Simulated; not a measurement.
Energy profile

The step: SiNH₅ ([NH2][SiH3]) + CH₃O ([CH3][O]) → SiNH₄ ([NH2][SiH2]) + CH₄O ([CH3][OH]); bonds formed: H1–O4; bonds broken: H1–Si2 (atoms numbered as in the saddle structure below).

H1  (-0.132, 0.147, 1.126)
Si2  (1.329, 0.484, 0.734)
N3  (1.782, -0.091, -0.817)
O4  (-1.548, -0.528, 1.061)
C5  (-2.002, -0.310, -0.218)
H6  (2.209, -0.147, 1.751)
H7  (1.470, 1.965, 0.729)
H8  (1.908, -1.076, -0.986)
H9  (1.489, 0.391, -1.651)
H10  (-2.959, -0.850, -0.295)
H11  (-1.342, -0.734, -0.990)
H12  (-2.203, 0.747, -0.444)
(Å)

Electronic energies by CCSD(T) at an estimated basis limit (MP2 extrapolated from triple and quadruple zeta, plus CCSD(T) − MP2 in triple zeta), on PBE0-D4/def2-TZVP structures; CH$_{8}$NOSi, doublet; no counterpoise correction; spin–orbit coupling, which lowers free halogen atoms and radicals such as OH and SH, is left out. Computed with an electronic-structure code (basis: def2-TZVPP and def2-QZVPP); correlated methods freeze the cores; orbitals are unrestricted. Extrapolation: Hartree–Fock as exp(−7.88 √X), correlation as X^−2.97.

Give the profile in eV, counted from the separated reactants. (To be estimated.)

By the calculation:
```tsv
point	eV
separated: SiNH$_{5}$ (linked as [NH2][SiH3]; H1, Si2, N3, H6, H7, H8, H9; singlet) + CH$_{3}$O (linked as [CH3][O]; O4, C5, H10, H11, H12; doublet)	0.000
start structure	-0.150
saddle	0.165
end structure	-0.978
separated: CH$_{4}$O (linked as [CH3][OH]; H1, O4, C5, H10, H11, H12; singlet) + SiNH$_{4}$ (linked as [NH2][SiH2]; Si2, N3, H6, H7, H8, H9; doublet)	-0.776
```

No T1 diagnostic of these runs exceeds 0.021. ⟨S²⟩ of the unrestricted Hartree–Fock references: 0.76 to 0.77 (a pure state has 0.75).

Radical steps of this kind take place in plasma deposition and etching.

For scale, one of the runs: CCSD(T)/def2-TZVPP, 247 basis functions, launched by `dft run in.yaml --threads 8 --pin off --events-out ev --progress --plain --max-ram 19148MiB`. The run took 3.5 min on 8 CPU threads of an AMD EPYC 7B13 (shared host), with 14 GiB of host memory at its peak.
